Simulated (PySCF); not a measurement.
Ionisation energy of Th⁶⁹⁺ by level of theory

Th⁶⁹⁺ [Ar] 3d3 [3d3/2^3, M_J = 3/2] → Th⁷⁰⁺ [Ar] 3d2 [3d3/2^2, M_J = 2], as a difference of total energies. Computed with PySCF 2.14 in an uncontracted even-tempered set (15 s from 25 bohr⁻², ratio 2.8; 13 p from 32 bohr⁻², ratio 2.8; 8 d from 32 bohr⁻², ratio 2.8; 3 f from 100 bohr⁻², ratio 3), with the two-component X2C-1e Hamiltonian. Correlated levels: [Ne] frozen; the 72 highest virtual spinors dropped. "Screened" scales the spin-orbit matrix elements by Boettger's factors to mimic the two-electron term; Breit and QED terms are absent.

```csv
method,ionisation energy (eV)
GHF (spin-free),8265.5
GMP2 (spin-free),8265.3
GHF (screened spin-orbit),8359.8
GMP2 (screened spin-orbit),8360.7
```

Breit and QED terms and the two-electron picture change are absent.

The spin-free rows relax to the high-spin LS determinant and lack the spin-orbit shift.

The labels give the starting determinants; with spin-orbit coupling the two ends relaxed to ⟨J²⟩ = 3.75, ⟨L²⟩ = 7.52, ⟨S²⟩ = 2.13 and ⟨J²⟩ = 6.00, ⟨L²⟩ = 10.10, ⟨S²⟩ = 1.60.

For comparison: 8350 ± 50 eV (theoretical estimate listed by NIST; NIST Atomic Spectra Database, ionization energies).
